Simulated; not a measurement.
V, 23 electrons, occupied as [Ar] 3d3 4s1 4d1 (not the ground configuration).

Method: scalar-relativistic Kohn-Sham, BLYP, spin-polarised, spherical densities, point nucleus; open shells are filled with parallel spins first; computed with a radial shooting solver on a logarithmic mesh with Libxc functionals.

Energy parts (eV):
| part | energy |
|---|---|
| total | -25827.656 |
| kinetic | 26069.149 |
| electron-nucleus | -61380.569 |
| Hartree | 10718.823 |
| exchange-correlation | -1235.059 |

Orbitals (lengths in bohr, moments of r in powers of bohr; <r^-3> diverges for s and p1/2):
orbital  occ.  eigenvalue (eV)      <r>       <r^4>   <1/r>   <r^-3>
1s up       1        -5370.624  0.06644  0.00009066   22.84        -
1s down     1        -5370.592  0.06644  0.00009066   22.84        -
2s up       1        -606.8230   0.3085     0.02226   4.795        -
2s down     1        -605.8288   0.3082     0.02213   4.800        -
2p up       3        -507.4607   0.2743     0.01767   4.699    310.6
2p down     3        -506.6835   0.2739     0.01753   4.704    311.3
3s up       1         -75.2276   0.9484       1.752   1.487        -
3s down     1         -72.3228   0.9505       1.776   1.484        -
3p up       3         -49.0966    1.016       2.609   1.353    36.88
3p down     3         -46.2602    1.020       2.678   1.348    36.54
3d up       3         -10.1304    1.375       16.01  0.9831    2.652
4s up       1          -8.2453    3.022       175.1  0.4324        -
3d down     0          -7.5828    1.434       20.36  0.9572    2.534
4d up       1          -0.6230    9.629       19960  0.1323  0.04763

The highest occupied level is 4d up at -0.623 eV. The configuration is held as typed, so some empty levels lie below it. Spin moment in Bohr magnetons: 5. Summed over all electrons, <r^2> = 136.1 bohr^2, which gives a Langevin (diamagnetic) susceptibility term of -108 x 10^-6 cm^3/mol. The density falls to 0.001 e/bohr^3 at r = 4.23 bohr.

The run behind this took 0.16 s of wall time on one thread of Arm Neoverse V2. The host was shared with other jobs.
